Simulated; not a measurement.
Values are calculated unless marked as measured or tabulated.
Species: Cm XVIII. Configuration: [Xe] 4f14 5d10 6s1 (the NIST ground configuration).

Code: a radial shooting solver on a logarithmic mesh with Libxc functionals. Model: scalar-relativistic Kohn-Sham, LDA (Slater exchange, VWN5 correlation), spin-polarised, spherical densities, finite nucleus; open shells are filled with parallel spins first (spin-orbit coupling, left out, can overturn this in heavy ions); Fermi nuclear charge, rms radius 5.8153 fm.

Energy parts (hartree):
total: -31100.8215
kinetic: 37218.6175
electron-nucleus: -78346.1276
Hartree: 10508.4391
exchange-correlation: -481.7505

Orbitals (lengths in bohr, moments of r in powers of bohr; r(90%) holds 90 % of the orbital's charge):
| orbital | occ. | eigenvalue (hartree) | r(90%) |
|---|---|---|---|
| 1s up | 1 | -4738.524 | 0.0238 |
| 1s down | 1 | -4738.519 | 0.0238 |
| 2s up | 1 | -910.8659 | 0.0841 |
| 2s down | 1 | -910.8629 | 0.0841 |
| 2p up | 3 | -748.0029 | 0.0830 |
| 2p down | 3 | -748.0001 | 0.0830 |
| 3s up | 1 | -242.3597 | 0.204 |
| 3s down | 1 | -242.3567 | 0.204 |
| 3p up | 3 | -197.5885 | 0.215 |
| 3p down | 3 | -197.5855 | 0.215 |
| 3d up | 5 | -161.0975 | 0.203 |
| 3d down | 5 | -161.0947 | 0.203 |
| 4s up | 1 | -72.23606 | 0.427 |
| 4s down | 1 | -72.23180 | 0.427 |
| 4p up | 3 | -57.60107 | 0.466 |
| 4p down | 3 | -57.59638 | 0.466 |
| 4d up | 5 | -43.72235 | 0.494 |
| 4d down | 5 | -43.71732 | 0.493 |
| 4f up | 7 | -29.35768 | 0.501 |
| 4f down | 7 | -29.35269 | 0.501 |
| 5s up | 1 | -25.42412 | 0.850 |
| 5s down | 1 | -25.41382 | 0.849 |
| 5p up | 3 | -20.64751 | 0.953 |
| 5p down | 3 | -20.63354 | 0.952 |
| 5d up | 5 | -15.77811 | 1.08 |
| 5d down | 5 | -15.75612 | 1.08 |
| 6s up | 1 | -12.07620 | 1.56 |
| 6s down | 0 | -12.01008 | 1.56 |

The highest occupied level is 6s up at -328.61 eV. Spin moment in Bohr magnetons: 1. The density falls to 0.001 e/bohr^3 at r = 2.03 bohr. Summed over all electrons, <r^2> = 16.08 bohr^2, which gives a Langevin (diamagnetic) susceptibility term of -12.7 x 10^-6 cm^3/mol. The electron density at the nucleus is 9.606e+06 e/bohr^3 (large components only).

The calculation behind this took 0.27 s on one thread (processor not recorded).
